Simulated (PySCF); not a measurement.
# Functional dependence of a UV spectrum

C2H6SeSi.
InChI=1S/C2H6SeSi/c1-2-4-3/h2-3H,1,4H2

Linear-response calculations in the def2-SVPD basis (PySCF; singlets by full response, triplets Tamm–Dancoff, core orbitals frozen in the response; HF means time-dependent Hartree–Fock). 'Strongest' is the level of largest summed f among the singlets computed (10 roots, of which the last may lack a degenerate partner); it can jump between rows when another state enters that window. S1 is the lowest singlet of each run and needn't be the same state throughout; f(S1) is that of one state. The structure is a single PBE0-D3(BJ)/def2-SVP conformer in the gas phase; no vibrational or solvent corrections. The LDA/def2-SVPD calculation is non-relativistic and has no spin–orbit coupling, an omission that weighs most on selenium.

```csv
functional,kind,S1 (eV),f(S1),strongest (eV),T1 (eV),HOMO (eV),gap (eV),"ionisation energy, ΔSCF (eV)"
LDA,LDA,4.18,0.001,6.55,4.13,-6.03,4.15,9.15
PBE,GGA,4.26,0.001,6.59,4.20,-5.91,4.24,9.07
B3LYP,"global hybrid, 20% exact exchange",5.05,0.004,6.97,4.27,-6.80,5.90,9.19
PBE0,"global hybrid, 25% exact exchange",5.28,0.005,7.15,4.18,-7.05,6.36,9.19
BHandHLYP,"global hybrid, 50% exact exchange",5.50,0.002,7.07,4.09,-8.02,8.39,9.15
CAM-B3LYP,range-separated hybrid,5.38,0.003,7.02,4.22,-8.30,8.75,9.28
wB97X-D,range-separated hybrid,5.47,0.001,7.06,4.34,-8.86,9.98,9.26
LC-wPBE,range-separated hybrid,5.62,0.000,7.23,4.07,-9.67,11.23,9.30
HF,Hartree–Fock,5.79,0.001,7.14,3.53,-9.59,11.57,not settled
```

S1 runs from 4.18 eV (LDA) to 5.79 eV (HF), a spread of 1.60 eV, while the orbital gap spreads over 7.4 eV. Along PBE (0%), B3LYP (20%), PBE0 (25%), BHandHLYP (50%), HF (100%) S1 rises with the share of exact exchange. −ε(HOMO) comes closest to its own ΔSCF ionisation energy with LC-wPBE (+0.37 eV) and misses most with PBE (-3.16 eV). 'Not settled' means that the ion's SCF failed to converge or may have ended in another state than the lowest.

Run times: 9 timed runs behind this (inputs of 10 atoms) took 17 s to 1.9 min of wall time each (median 83 s), on one thread of Arm Neoverse N1 or Arm Neoverse V2. Among them: TDDFT HF/def2-SVPD, 17 s; TDDFT LC-wPBE/def2-SVPD, 63 s; TDDFT PBE/def2-SVPD, 77 s; TDDFT PBE0/def2-SVPD, 84 s; TDDFT B3LYP/def2-SVPD, 84 s; TDDFT wB97X-D/def2-SVPD, 1.9 min. Each time covers all that its run computed. The hosts were shared with other jobs, which can slow a run.
